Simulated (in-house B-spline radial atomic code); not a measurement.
Spin-orbit splittings of orbital energies (j = l + 1/2 less j = l - 1/2) and ratios of mean radii (lower j over upper j) along the 28-electron series, configuration [Ar] 3d10. Computed with a B-spline radial code for spherical atoms: Dirac-Hartree-Fock, average of the configuration, finite nuclei.

```json
{"ion": "Po56+", "Z": "84", "splitting of 3d (eV)": "125.45", "radius ratio of 3d": "0.96977", "splitting of 3p (eV)": "590.28", "radius ratio of 3p": "0.91205", "splitting of 2p (eV)": "2474.36", "radius ratio of 2p": "0.85356"}
{"ion": "At57+", "Z": "85", "splitting of 3d (eV)": "132.72", "radius ratio of 3d": "0.96901", "splitting of 3p (eV)": "626.84", "radius ratio of 3p": "0.9096", "splitting of 2p (eV)": "2619.09", "radius ratio of 2p": "0.84951"}
{"ion": "Rn58+", "Z": "86", "splitting of 3d (eV)": "140.3", "radius ratio of 3d": "0.96824", "splitting of 3p (eV)": "665.29", "radius ratio of 3p": "0.90711", "splitting of 2p (eV)": "2771.03", "radius ratio of 2p": "0.84539"}
{"ion": "Fr59+", "Z": "87", "splitting of 3d (eV)": "148.21", "radius ratio of 3d": "0.96746", "splitting of 3p (eV)": "705.77", "radius ratio of 3p": "0.90455", "splitting of 2p (eV)": "2930.61", "radius ratio of 2p": "0.84118"}
{"ion": "Ra60+", "Z": "88", "splitting of 3d (eV)": "156.46", "radius ratio of 3d": "0.96666", "splitting of 3p (eV)": "748.36", "radius ratio of 3p": "0.90194", "splitting of 2p (eV)": "3098.15", "radius ratio of 2p": "0.83689"}
{"ion": "Ac61+", "Z": "89", "splitting of 3d (eV)": "165.05", "radius ratio of 3d": "0.96585", "splitting of 3p (eV)": "793.16", "radius ratio of 3p": "0.89927", "splitting of 2p (eV)": "3274.05", "radius ratio of 2p": "0.83251"}
{"ion": "Th62+", "Z": "90", "splitting of 3d (eV)": "174", "radius ratio of 3d": "0.96504", "splitting of 3p (eV)": "840.24", "radius ratio of 3p": "0.89654", "splitting of 2p (eV)": "3458.6", "radius ratio of 2p": "0.82804"}
{"ion": "Pa63+", "Z": "91", "splitting of 3d (eV)": "183.31", "radius ratio of 3d": "0.96421", "splitting of 3p (eV)": "889.79", "radius ratio of 3p": "0.89375", "splitting of 2p (eV)": "3652.42", "radius ratio of 2p": "0.82348"}
{"ion": "U64+", "Z": "92", "splitting of 3d (eV)": "193", "radius ratio of 3d": "0.96337", "splitting of 3p (eV)": "941.83", "radius ratio of 3p": "0.8909", "splitting of 2p (eV)": "3855.65", "radius ratio of 2p": "0.81883"}
{"ion": "Np65+", "Z": "93", "splitting of 3d (eV)": "203.08", "radius ratio of 3d": "0.96252", "splitting of 3p (eV)": "996.61", "radius ratio of 3p": "0.88797", "splitting of 2p (eV)": "4069.16", "radius ratio of 2p": "0.81408"}
{"ion": "Pu66+", "Z": "94", "splitting of 3d (eV)": "213.56", "radius ratio of 3d": "0.96166", "splitting of 3p (eV)": "1054.11", "radius ratio of 3p": "0.88499", "splitting of 2p (eV)": "4292.97", "radius ratio of 2p": "0.80924"}
{"ion": "Am67+", "Z": "95", "splitting of 3d (eV)": "224.44", "radius ratio of 3d": "0.96079", "splitting of 3p (eV)": "1114.6", "radius ratio of 3p": "0.88194", "splitting of 2p (eV)": "4527.98", "radius ratio of 2p": "0.80429"}
{"ion": "Cm68+", "Z": "96", "splitting of 3d (eV)": "235.75", "radius ratio of 3d": "0.95991", "splitting of 3p (eV)": "1178.21", "radius ratio of 3p": "0.8788", "splitting of 2p (eV)": "4774.76", "radius ratio of 2p": "0.79924"}
{"ion": "Bk69+", "Z": "97", "splitting of 3d (eV)": "247.49", "radius ratio of 3d": "0.95901", "splitting of 3p (eV)": "1245.04", "radius ratio of 3p": "0.8756", "splitting of 2p (eV)": "5033.63", "radius ratio of 2p": "0.79408"}
{"ion": "Cf70+", "Z": "98", "splitting of 3d (eV)": "259.67", "radius ratio of 3d": "0.95811", "splitting of 3p (eV)": "1315.26", "radius ratio of 3p": "0.87232", "splitting of 2p (eV)": "5305.3", "radius ratio of 2p": "0.78882"}
{"ion": "Es71+", "Z": "99", "splitting of 3d (eV)": "272.31", "radius ratio of 3d": "0.95719", "splitting of 3p (eV)": "1389.08", "radius ratio of 3p": "0.86897", "splitting of 2p (eV)": "5590.49", "radius ratio of 2p": "0.78344"}
{"ion": "Fm72+", "Z": "100", "splitting of 3d (eV)": "285.42", "radius ratio of 3d": "0.95626", "splitting of 3p (eV)": "1466.66", "radius ratio of 3p": "0.86553", "splitting of 2p (eV)": "5889.82", "radius ratio of 2p": "0.77795"}
{"ion": "Md73+", "Z": "101", "splitting of 3d (eV)": "299", "radius ratio of 3d": "0.95532", "splitting of 3p (eV)": "1548.23", "radius ratio of 3p": "0.86201", "splitting of 2p (eV)": "6204.14", "radius ratio of 2p": "0.77234"}
{"ion": "No74+", "Z": "102", "splitting of 3d (eV)": "313.08", "radius ratio of 3d": "0.95437", "splitting of 3p (eV)": "1633.99", "radius ratio of 3p": "0.85841", "splitting of 2p (eV)": "6534.21", "radius ratio of 2p": "0.76661"}
{"ion": "Lr75+", "Z": "103", "splitting of 3d (eV)": "327.66", "radius ratio of 3d": "0.95341", "splitting of 3p (eV)": "1724.1", "radius ratio of 3p": "0.85471", "splitting of 2p (eV)": "6880.73", "radius ratio of 2p": "0.76076"}
{"ion": "Rf76+", "Z": "104", "splitting of 3d (eV)": "342.76", "radius ratio of 3d": "0.95244", "splitting of 3p (eV)": "1818.91", "radius ratio of 3p": "0.85092", "splitting of 2p (eV)": "7244.87", "radius ratio of 2p": "0.75477"}
{"ion": "Db77+", "Z": "105", "splitting of 3d (eV)": "358.39", "radius ratio of 3d": "0.95145", "splitting of 3p (eV)": "1918.62", "radius ratio of 3p": "0.84704", "splitting of 2p (eV)": "7627.48", "radius ratio of 2p": "0.74865"}
{"ion": "Sg78+", "Z": "106", "splitting of 3d (eV)": "374.56", "radius ratio of 3d": "0.95045", "splitting of 3p (eV)": "2023.5", "radius ratio of 3p": "0.84306", "splitting of 2p (eV)": "8029.6", "radius ratio of 2p": "0.7424"}
{"ion": "Bh79+", "Z": "107", "splitting of 3d (eV)": "391.29", "radius ratio of 3d": "0.94944", "splitting of 3p (eV)": "2133.85", "radius ratio of 3p": "0.83897", "splitting of 2p (eV)": "8452.35", "radius ratio of 2p": "0.736"}
{"ion": "Hs80+", "Z": "108", "splitting of 3d (eV)": "408.59", "radius ratio of 3d": "0.94842", "splitting of 3p (eV)": "2250.01", "radius ratio of 3p": "0.83478", "splitting of 2p (eV)": "8897.02", "radius ratio of 2p": "0.72945"}
{"ion": "Mt81+", "Z": "109", "splitting of 3d (eV)": "426.48", "radius ratio of 3d": "0.94739", "splitting of 3p (eV)": "2372.15", "radius ratio of 3p": "0.83048", "splitting of 2p (eV)": "9364.34", "radius ratio of 2p": "0.72276"}
```

Task: With what power of Z does the column «splitting of 2p (eV)» change over this range?

Result: A fit of the logarithm of its size against log Z from Z = 84 to 109 has slope 5.10. An unscreened hydrogenic electron would give 4 at low Z; screening and relativity both raise the apparent power.

Cost: 26 timed runs behind this took 0.24 to 0.86 s of wall time each (median 0.54 s), on one thread (processor not recorded).
